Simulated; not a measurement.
Relaxation path of [GeI2]+ (intended: bonds Ge1–I2, Ge1–I3) (bond Ge1-I3 stretched by 1.4 A). Level of theory: PBE0/def2-TZVP with def2 ECPs, unrestricted.

```xyz
3

Ge     0.1870    -0.3142     1.3539
I      1.2164    -2.0440    -0.2421
I     -1.4034     2.3583    -1.1119
```
Charge +1, spin multiplicity 2.

Energy above the end point at the optimiser's evaluations (trial steps that it rejected included):

(evaluation, kcal/mol): (1, 26.75); (2, 24.63); (3, 22.46); (4, 18.91); (5, 15.23); (6, 10.50); (7, 0.82); (8, 13.32); (9, 0.02); (10, 0.00); (11, 0.00); (12, 0.00)

Distances along the way (Å):

```tsv
evaluation	Ge1–I3	Ge1–I2
1	3.97	2.57
3	3.88	2.41
5	3.17	2.45
7	2.50	2.47
9	2.46	2.44
12	2.44	2.44
```

Outcome: the intended bonds are there; minimum (C2v). Spin–orbit coupling is left out, which matters for heavy atoms. <S²> = 0.76.
